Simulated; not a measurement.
The numbers below are computed, except where a source is named.
Valence configurations of Hs+ (all share [Rn]). Level of theory: scalar-relativistic Kohn-Sham, PBE, spin-unpolarised, spherical densities, point nucleus (a radial shooting solver on a logarithmic mesh with Libxc functionals). Order these by energy: 5f14 6d6 7s1; 5f14 6d5 7s1 7p1; 5f14 6d3 7s1.5 7p2.5; 5f14 6d4 7s1.5 7p1.5; 5f13.5 6d5.5 7s2; 5f14 6d2 7s1.5 7p3.5; 5f14 6d5 7s2; 5f13 6d6 7s1 7p1; 5f14 6d5 7s1.5 7p0.5; 5f13 6d5 7s2 7p1.

Answer. From the lowest, in eV above it: 5f14 6d5 7s2 0.000; 5f14 6d6 7s1 1.895; 5f14 6d5 7s1.5 7p0.5 4.354; 5f14 6d5 7s1 7p1 8.811; 5f14 6d4 7s1.5 7p1.5 12.464; 5f13.5 6d5.5 7s2 20.040; 5f14 6d3 7s1.5 7p2.5 22.201; 5f14 6d2 7s1.5 7p3.5 33.586; 5f13 6d5 7s2 7p1 50.134; 5f13 6d6 7s1 7p1 50.444. NIST lists [Rn] 5f14 6d5 7s2 as the ground configuration; this level of theory agrees among the configurations tried. The energies are those of spherical spin-averaged densities, not of single terms.

Timing: 10 timed runs behind this took 0.3 to 0.35 s of wall time each (median 0.32 s), on one thread (processor not recorded).
